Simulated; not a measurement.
Compare A (`CC1BN1`) with its isomer B (`BCN=C`).

Program: an electronic-structure code. Geometries: PBE0-D4/def2-TZVP. ΔE: electronic, gas phase. CCSD(T)/CBS is the MP2 limit (def2-TZVPP, def2-QZVPP) plus CCSD(T) − MP2 in def2-TZVPP, frozen cores. Functionals use def2-TZVPP. B3LYP here is the variant with VWN-RPA as its local correlation; programs differ in this. One conformer a species, not always the lowest.

Task: Which isomer does CCSD(T)/CBS put lower? Give the gap. (An estimate is asked.)

Result: The calculation gave: A, by 84.8 kJ/mol.

Task: Give E(B) − E(A) in kJ/mol with LDA (SPW92), PBE0-D4, B3LYP, CCSD(T)/def2-SVP, BLYP-D4, CCSD/def2-TZVPP, B2PLYP. (Best estimate.)

Result: Computed: LDA (SPW92) 122.3, PBE0-D4 99.0, B3LYP 77.5, CCSD(T)/def2-SVP 88.2, BLYP-D4 71.2, CCSD/def2-TZVPP 77.7, B2PLYP 80.3. None reverses the order clearly.

Task: Does the order hold for the free energy at 298.15 K (harmonic terms from PBE0-D4)? (An estimate is asked.)

Result: the program gave: Yes: G(B) − G(A) = +73.1 kJ/mol, for one conformer each.

Largest T1 diagnostic: 0.013.

From r2SCAN to r2SCAN0 (25 % exact exchange), in def2-TZVPP and without D4, E(B) − E(A) moves by +5.0 kJ/mol. At CCSD(T), def2-SVP lies +3.4 kJ/mol from the extrapolated value and def2-TZVPP −5.7 kJ/mol.

Wall times of runs on species here (10 atoms): BLYP-D4/def2-TZVPP single point (2 runs), 2.3 to 2.6 s each; CCSD(T)/def2-SVP single point (2 runs), 3.1 to 3.4 s each; PBE0-D4/def2-TZVP relaxation (2 runs), 19 to 43 s each; PBE0-D4/def2-TZVP vibrational analysis (2 runs), 2.1 to 2.2 min each. They ran on 2 threads of Arm Neoverse V1. The hosts were shared, so the times are rough. The program was a development build.
